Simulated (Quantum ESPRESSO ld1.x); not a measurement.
The numbers below are computed, except where a source is named.
All-electron atom: the lawrencium ion Lr4+ in [Hg] 5f14 6p(up 3, down 2) (not the ground configuration).

Level of theory: scalar-relativistic Kohn-Sham, LDA (Slater exchange, Perdew-Zunger correlation), spin-polarised, spherical densities, point nucleus, Perdew-Zunger self-interaction correction (ld1.x of Quantum ESPRESSO 7.5).

Energy parts (hartree):
| part | energy |
|---|---|
| total | -37557.897 |
| kinetic | 47044.043 |
| electron-nucleus | -97579.368 |
| Hartree | 13572.039 |
| exchange-correlation | -594.611 |

Orbitals (lengths in bohr, moments of r in powers of bohr; <r^-3> diverges for s and p1/2):
orbital  occ.  eigenvalue (hartree)  <r^-3>   <1/r>
1s up       1              -5704.86       -   154.7
1s down     1              -5704.86       -   154.7
2s up       1              -1117.51       -   36.43
2s down     1              -1117.51       -   36.43
2p up       3              -885.234   78350   28.00
2p down     3              -885.232   78350   28.00
3s up       1              -293.708       -   13.21
3s down     1              -293.707       -   13.21
3p up       3              -230.548   19850   10.89
3p down     3              -230.547   19850   10.89
3d up       5              -186.375    1959   9.957
3d down     5              -186.374    1959   9.957
4s up       1              -81.1059       -   5.785
4s down     1              -81.1042       -   5.785
4p up       3              -60.5389    5534   4.885
4p down     3              -60.5370    5534   4.885
4d up       5              -43.5164   507.7   4.400
4d down     5              -43.5144   507.7   4.400
4f up       7              -26.7708   118.3   4.063
4f down     7              -26.7690   118.3   4.063
5s up       1              -20.4794       -   2.699
5s down     1              -20.4760       -   2.699
5p up       3              -13.7680    1475   2.262
5p down     3              -13.7644    1475   2.262
5d up       5              -7.78583   114.3   1.904
5d down     5              -7.78077   114.5   1.905
5f up       7              -2.30226   15.16   1.366
5f down     7              -2.29068   15.25   1.370
6s up       1              -4.40900       -   1.149
6s down     1              -4.38869       -   1.151
6p up       3              -2.79459   236.2  0.8877
6p down     2              -2.77061   236.4  0.8876

The highest occupied level is 5f down at -62.333 eV. The density falls to 0.001 e/bohr^3 at r = 3.08 bohr.

The run behind this took 3.5 s of wall time on one thread (processor not recorded).
